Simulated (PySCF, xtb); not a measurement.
C2H6BrIn, SMILES C[CH2][InH][Br].

GFN2-xTB in xtb at its own geometry gives an orbital gap of 3.41 eV and a dipole moment of 6.21 D.

The structure is a stationary point at PBE0-D3(BJ)/def2-SVP. The structure was generated by enumeration; whether it is a known compound was not checked. The def2 effective core potentials stand for the cores of In; spin–orbit coupling is left out. One conformer was computed; it need not be the lowest.

**Question.** What does B3LYP/def2-TZVP (PySCF) give? (An estimate is asked for; the answer gives what the named calculation found.)

**Answer.** gap 5.23 eV (levels -7.17 and -1.94 eV), dipole 3.58 D.
